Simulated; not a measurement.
Reactions of C₉H₂₀ (`CCCCCC(C)(C)C`).

Program: an electronic-structure code. Geometries: PBE0-D4/def2-TZVP. ΔE: electronic, gas phase. CCSD(T)/CBS adds triple-zeta CCSD(T) − MP2 to the extrapolated MP2 energy (def2 sets, frozen cores). This one scheme is used for every species. Functionals use def2-TZVPP. B3LYP here is the variant with VWN-RPA as its local correlation; programs differ in this. Elements past krypton have def2 core potentials. For Br, Sn outer-core shells are correlated without core-valence functions, which leaves a few kJ/mol of doubt a bond. Scalar relativity is left out up to krypton. One conformer a species, not always the lowest.

| reaction | B3LYP-D4 (eV) | r2SCAN-D4 (eV) | ωB97M-V (eV) | PBE-D4 (eV) | CCSD(T)/CBS(def2) (eV) |
| --- | --- | --- | --- | --- | --- |
| `CCCCCC(C)(C)C` + `[CH3][Sn]([OH])([Cl])[Cl]` → `CC[O][Sn]([CH3])([Cl])[Cl]` + `CCCC(C)(C)C` | 0.31 | 0.36 | 0.39 | 0.35 | 0.40 |
| `CCCCCC(C)(C)C` + ethane → `CCCCC(C)(C)C` + propane | -0.03 | -0.04 | -0.03 | -0.04 | -0.03 |
| `CCCCCC(C)(C)C` + `CCCBr` → `CCCCCCCBr` + `CC(C)(C)C` | -0.06 | -0.07 | -0.06 | -0.06 | -0.07 |
| `CCCCCC(C)(C)C` + HBr → `CC(C)(C)Br` + `CCCCC` | -0.11 | -0.11 | -0.03 | -0.11 | -0.06 |
| `CCCCCC(C)(C)C` + `[OH][Al]([F])[O][SiH3]` → `C[O][Al]([F])[O][SiH3]` + `CCCCC(C)(C)C` | 0.50 | 0.56 | 0.58 | 0.55 | 0.62 |
| `CCCCCC(C)(C)C` → `CCCCC` + isobutene | 0.77 | 0.93 | 0.98 | 0.89 | 0.98 |
| `CCCCCC(C)(C)C` + SiH₄ → `CC(C)(C)C[SiH3]` + `CCCC` | -0.38 | -0.39 | -0.35 | -0.39 | -0.34 |
| `CCCCCC(C)(C)C` + H₂ → `CCCCCC(C)C` + CH₄ | -0.73 | -0.69 | -0.67 | -0.69 | -0.64 |
| `CCCCCC(C)(C)C` + `CCCC=O` → `CCCCCCCC=O` + `CC(C)(C)C` | -0.03 | -0.04 | -0.01 | -0.03 | -0.03 |
| `CCCCCC(C)(C)C` + `C[NH][AlH][Cl]` → `C[N](C)[AlH][Cl]` + `CCCCC(C)(C)C` | 0.22 | 0.23 | 0.26 | 0.21 | 0.27 |

Largest T1 diagnostic: 0.012, for `CCCC=O`.

Wall times of runs on species here (2 to 29 atoms): PBE0-D4/def2-TZVPP single point (26 runs), 0.05 to 15 s each on 2 to 6 threads, plus one NVIDIA H100 GPU for 12 of the runs; PBE0-D4/def2-TZVP vibrational analysis (14 runs), 0.15 s to 4.2 min each on 2 to 4 threads, plus one NVIDIA H100 GPU for 2 of the runs. They ran on various AMD EPYC, Arm Neoverse and Intel Xeon processors (where recorded). Some hosts and some GPUs were shared, so the times are rough. The program was a development build.
